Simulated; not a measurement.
Values are calculated unless marked as measured or tabulated.
Ar II, configuration [Ne] 3s2 3p5.

Level of theory: scalar-relativistic Kohn-Sham, SCAN, spin-polarised, spherical densities, finite nucleus; open shells are filled with parallel spins first; meta-GGA in the generalised Kohn-Sham scheme; Fermi nuclear charge, rms radius 3.4274 fm (a radial shooting solver on a logarithmic mesh with Libxc functionals).

Energy parts (eV):
| part | energy |
|---|---|
| total | -14391.885 |
| kinetic | 14468.448 |
| electron-nucleus | -34118.636 |
| Hartree | 6093.067 |
| exchange-correlation | -834.764 |

Orbitals (lengths in bohr, moments of r in powers of bohr; <r^-3> diverges for s and p1/2; r(90%) holds 90 % of the orbital's charge):
| orbital | occ. | eigenvalue (eV) | <r^-3> | r(90%) | <r> |
|---|---|---|---|---|---|
| 1s up | 1 | -3150.381 | - | 0.153 | 0.08575 |
| 1s down | 1 | -3150.076 | - | 0.153 | 0.08575 |
| 2s up | 1 | -316.7532 | - | 0.643 | 0.4123 |
| 2s down | 1 | -316.5950 | - | 0.643 | 0.4123 |
| 2p up | 3 | -247.5501 | 127.3 | 0.622 | 0.3758 |
| 2p down | 3 | -247.2326 | 127.2 | 0.622 | 0.3758 |
| 3s up | 1 | -38.5850 | - | 2.06 | 1.370 |
| 3s down | 1 | -37.0873 | - | 2.08 | 1.379 |
| 3p up | 3 | -23.2111 | 11.27 | 2.38 | 1.541 |
| 3p down | 2 | -21.8240 | 11.04 | 2.42 | 1.560 |

The highest occupied level is 3p down at -21.824 eV. The electron density at the nucleus is 4348 e/bohr^3 (large components only). The density falls to 0.001 e/bohr^3 at r = 3.42 bohr. Summed over all electrons, <r^2> = 19.99 bohr^2, which gives a Langevin (diamagnetic) susceptibility term of -15.8 x 10^-6 cm^3/mol. For comparison, the ionisation energy in NIST's Atomic Spectra Database is 27.630 eV (measured). In exact Kohn-Sham theory the highest level is minus the ionisation energy, but local and semilocal functionals leave it too shallow, through self-interaction and a potential that decays too fast; potentials with the right tail come closer. Spin moment in Bohr magnetons: 1. The spin density at the nucleus is 0.2130 e/bohr^3 (1s -0.2343, 2s 0.2152, 3s 0.2322).

Time and hardware: the calculation behind this took 0.23 s on one thread (processor not recorded).
